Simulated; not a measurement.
IPb (SMILES [I][Pb+]), charge +1, singlet, at a GFN2-xTB geometry (such geometries of metal compounds can be far from the true shape) (core potentials on I, Pb).

Here is a job for the program.
Input:
```yaml
crystal:
  periodic: [false, false, false]
  atoms:
    - {symbol: Pb, position_ang: [-0.00000000, -0.00000000, -1.03909116]}
    - {symbol: I, position_ang: [0.00000000, 0.00000000, 1.60765047]}
basis:
  gaussian:
    orbitals: def2-TZVP
hamiltonian:
  xc: revpbe
total_charge: 1
accuracy: high
```

Task: What is the computed number of basis functions (unnamed code with REVPBE/def2-TZVP)?

Result: 100

Task: What is the computed total energy (REVPBE/def2-TZVP)?

Result: -490.5108 Eh
